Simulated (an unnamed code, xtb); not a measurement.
## C4H8O2Si: which of two isomers lies lower

Structure X: `O=C1CCC[SiH2]O1`, a singlet. Structure Y: `C=C[SiH]1OCCO1`, a singlet. Both are isolated molecules in the gas phase, relaxed with r2SCAN-D4/def2-SVP; the shapes shown needn't be the lowest conformers.

X (Å):

```csv
atom,x (Å),y (Å),z (Å)
C,1.0484,-0.1539,-0.4981
C,-0.2078,0.3027,-1.2256
C,-1.3693,0.7834,-0.3496
C,-1.9383,-0.3401,0.5340
O,2.1520,-0.0391,-0.9557
O,0.8626,-0.7465,0.7110
Si,-0.5519,-0.9883,1.6177
H,0.1138,1.0788,-1.9354
H,-0.5409,-0.5553,-1.8410
H,-2.1583,1.1935,-1.0024
H,-1.0294,1.6276,0.2792
H,-2.3361,-1.1522,-0.1012
H,-2.7818,0.0219,1.1463
H,-0.6489,-2.4384,1.9389
H,-0.4058,-0.2013,2.8748
```

Y (Å):

```xyz
15

C     0.5246   -0.6182   -1.6455
C    -0.5433   -1.0598   -0.9604
C    -2.2588    2.1469   -0.0295
C    -1.0073    2.3990    0.8247
O    -2.6247    0.7841    0.1677
O    -0.2205    1.2106    0.7709
Si   -1.2274   -0.1057    0.4753
H     0.9449   -1.1704   -2.4952
H     1.0241    0.3183   -1.3696
H    -1.0047   -2.0112   -1.2619
H    -1.4795   -0.9849    1.6479
H    -2.0405    2.3305   -1.1005
H    -3.0986    2.7969    0.2669
H    -1.2893    2.6143    1.8738
H    -0.4138    3.2475    0.4459
```

Task: Which of the two would you expect CCSD(T)/def2-SVP + ΔMP2/def2-TZVPP electronic energies to favour?

Result: Structure X; the calculation gives E(Y) − E(X) = +3.8 kcal/mol.

How the difference moves with the method:

| level | geometry | E(Y) − E(X) (kcal/mol) | departure from the last row (kcal/mol) | job, with rough time for the two |
| --- | --- | --- | --- | --- |
| GFN2-xTB | GFN2-xTB | +11.8 | +8.0 | optimisation |
| HF/STO-3G | GFN2-xTB | +17.5 | +13.7 | single point, 0.38 s |
| r2SCAN-D4/def2-SVP//GFN2-xTB | GFN2-xTB | +16.0 | +12.2 | single point, 3.7 s |
| r2SCAN-D4/def2-SVP | r2SCAN-D4/def2-SVP | +15.4 | +11.6 | optimisation, 59 s |
| HF/def2-SVP | r2SCAN-D4/def2-SVP | +9.3 | +5.5 | part of the CCSD(T) run |
| MP2/def2-SVP | r2SCAN-D4/def2-SVP | +15.0 | +11.2 | part of the CCSD(T) run |
| CCSD(T)/def2-SVP | r2SCAN-D4/def2-SVP | +13.0 | +9.2 | single point |
| CCSD(T)/def2-SVP + ΔMP2/def2-TZVPP | r2SCAN-D4/def2-SVP | +3.8 |  | single point, 78 s |

As drawn, Y has 1 C=C, 1 O–Si, 1 C–O, 1 C–H in place of 1 C=O, 2 C–C, 1 Si–H. Structure X has a 6-membered ring, Y a 5-membered ring.

The levels shown agree on the order. The largest departure from CCSD(T)/def2-SVP + ΔMP2/def2-TZVPP is that of HF/STO-3G, 13.7 kcal/mol. The last row adds to CCSD(T) the change of the MP2 difference between the two basis sets, here −9.2 kcal/mol, a large step that makes the value less sure.

With thermal terms from frequencies at re-optimised GFN2-xTB minima (ideal gas, soft modes damped towards free rotors, one conformer each, 298.15 K, 1 atm): the zero-point term adds +0.4 kcal/mol; ΔH is +4.7 and ΔG +3.5 kcal/mol.

The correlated steps freeze 11 core orbitals. Run with the unnamed code, xtb 6.7.1; the last row on 4 threads of Arm Neoverse V1 on a shared host.
